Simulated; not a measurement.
Results of a calculation; reference values are marked as such.
Zr I, 40 electrons, occupied as [Kr] 4d1 5s2 4f1 (not the ground configuration). Level of theory: Dirac Kohn-Sham, SOGGA, spin-unpolarised, spherical densities, point nucleus; open shells fill j = l - 1/2 first (a radial shooting solver on a logarithmic mesh with Libxc functionals).

Unscreened Slater integrals over Kohn-Sham orbitals (cm^-1). Large and small components are both included. Empty in this configuration: 4d5/2.

integral          value
F0(4f5/2,4f5/2)   11595
F2(4f5/2,4f5/2)  6604.5
F4(4f5/2,4f5/2)  4471.4
F0(4f5/2,5s1/2)   14396
G3(4f5/2,5s1/2)  151.69
F0(4f5/2,4d3/2)   14411
F2(4f5/2,4d3/2)  499.60
G1(4f5/2,4d3/2)  66.731
G3(4f5/2,4d3/2)  37.271
F0(4f5/2,4p3/2)   14415
F2(4f5/2,4p3/2)  228.02
G2(4f5/2,4p3/2)  9.2055
G4(4f5/2,4p3/2)  5.8887
F0(4f5/2,4d5/2)   14411
F2(4f5/2,4d5/2)  507.71
F4(4f5/2,4d5/2)  81.816
G1(4f5/2,4d5/2)  68.744
G3(4f5/2,4d5/2)  38.400
G5(4f5/2,4d5/2)  26.036
F0(5s1/2,5s1/2)   59906
F0(5s1/2,4d3/2)   70326
G2(5s1/2,4d3/2)   17084
F0(5s1/2,4p3/2)   74765
G1(5s1/2,4p3/2)  5663.6
F0(5s1/2,4d5/2)   70199
G2(5s1/2,4d5/2)   17360
F0(4d3/2,4d3/2)   99437
F2(4d3/2,4d3/2)   49169
F0(4d3/2,4p3/2)  116230
F2(4d3/2,4p3/2)   54889
G1(4d3/2,4p3/2)   66998
G3(4d3/2,4p3/2)   40576
F0(4d3/2,4d5/2)   99014
F2(4d3/2,4d5/2)   48952
G2(4d3/2,4d5/2)   48942
G4(4d3/2,4d5/2)   31647
F0(4p3/2,4p3/2)  144980
F2(4p3/2,4p3/2)   76267
F0(4p3/2,4d5/2)  115550
F2(4p3/2,4d5/2)   54352
G1(4p3/2,4d5/2)   66120
G3(4p3/2,4d5/2)   40038
F0(4d5/2,4d5/2)   98595
F2(4d5/2,4d5/2)   48743
F4(4d5/2,4d5/2)   31515

Run time: the calculation behind this took 0.21 s of wall time on one thread (processor not recorded).
